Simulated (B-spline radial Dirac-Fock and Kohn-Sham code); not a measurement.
# Ionisation of each subshell: Th⁴⁸⁺

System: the Th⁴⁸⁺ ion, configuration [Kr] 4d6; nuclear rms radius 5.7848 fm (A = 232).

These are calculated numbers from an atomic code on a B-spline grid; the model is relaxed Dirac-Fock hole states (ΔSCF) with Breit and QED corrections and a finite nucleus. The model has no electron correlation. Energies are counted from the vacuum level.

All terms are in eV, carry their sign (relaxation lowers the binding energy) and add up to the binding energy; ⟨r⟩ is the mean radius of the orbital in the initial state.

| subshell | −ε (Koopmans) | relaxation | Gaunt | retardation | QED | binding energy | ⟨r⟩ (bohr) |
| --- | --- | --- | --- | --- | --- | --- | --- |
| K | 112782.1 | -69.72 | -494.41 | 47.90 | -236.85 | 112029.0 | 0.014 |
| L1 | 22985.0 | -29.63 | -60.76 | 4.81 | -38.65 | 22860.8 | 0.058 |
| L2 | 22206.6 | -35.04 | -101.30 | 9.91 | -2.63 | 22077.5 | 0.048 |
| L3 | 18768.2 | -29.66 | -65.54 | 15.24 | -4.92 | 18683.3 | 0.057 |
| M1 | 7536.0 | -8.35 | -12.98 | 1.07 | -9.29 | 7506.5 | 0.150 |
| M2 | 7189.0 | -9.42 | -21.14 | 1.78 | -0.91 | 7159.4 | 0.142 |
| M3 | 6374.5 | -7.72 | -13.54 | 3.25 | -1.36 | 6355.1 | 0.158 |
| M4 | 5831.8 | -10.14 | -9.66 | 0.91 | 0.64 | 5813.6 | 0.137 |
| M5 | 5665.5 | -9.42 | -6.96 | 1.00 | 0.22 | 5650.4 | 0.142 |
| N1 | 3381.3 | -1.38 | -4.12 | 0.42 | -2.92 | 3373.3 | 0.308 |
| N2 | 3220.2 | -1.51 | -6.49 | 0.61 | -0.27 | 3212.5 | 0.304 |
| N3 | 2962.6 | -1.22 | -4.16 | 1.10 | -0.43 | 2957.9 | 0.329 |
| N4,5 | 2691.9 | -1.33 | -2.33 | 0.39 | 0.11 | 2688.8 | 0.325 |

For the deepest level, K (1s), the Breit terms make up -0.399 % of the binding energy, QED -0.211 % and orbital relaxation -0.062 %.

Going to the tabulated ground configuration of the next ion removes an electron from N4,5 (4d), computed at 2688.8 eV. NIST lists 2669 ± 4 eV as the ionisation energy of this species (theoretical), -19.76 eV from the computed value. Where a p, d or f shell is open in either ion the computed value averages over both j values and all terms, while the table refers to the lowest levels; that difference holds spin-orbit splitting (largest in heavy or highly charged ions), term energies where several electrons share open shells, and correlation, and it can reach 10 % or more.
